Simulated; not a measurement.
Correlation energies from several functionals, in hartree. Species: Cn [Rn] 5f14 6d10 7s2; Bh [Rn] 5f14 6d5 7s2; Fr+ [Rn]. Method: non-relativistic Kohn-Sham, exchange-only LDA, spin-polarised, spherical densities, point nucleus; computed with a radial shooting solver on a logarithmic mesh with Libxc functionals. Every spin shell is full or empty, so the densities are truly spherical. Functionals are evaluated on that one density, not self-consistently.

| functional | Cn | Bh | Fr+ |
|---|---|---|---|
| PW92 | -12.201 | -11.537 | -9.0583 |
| PZ | -12.219 | -11.548 | -9.0690 |
| Chachiyo | -12.082 | -11.419 | -8.9619 |
| PBEsol | -8.2389 | -7.7572 | -5.9913 |
| LYP | -6.2563 | -5.9035 | -4.6945 |
| P86 | -8.2904 | -7.8038 | -6.0209 |
| AM05 | -11.578 | -10.941 | -8.5465 |
| revTPSS | -7.4633 | -7.0163 | -5.4001 |
| B95 | -9.2830 | -8.7225 | -6.6666 |

Cost: 3 timed runs behind this needed 0.29 to 0.35 s of wall time each, on one thread (processor not recorded).
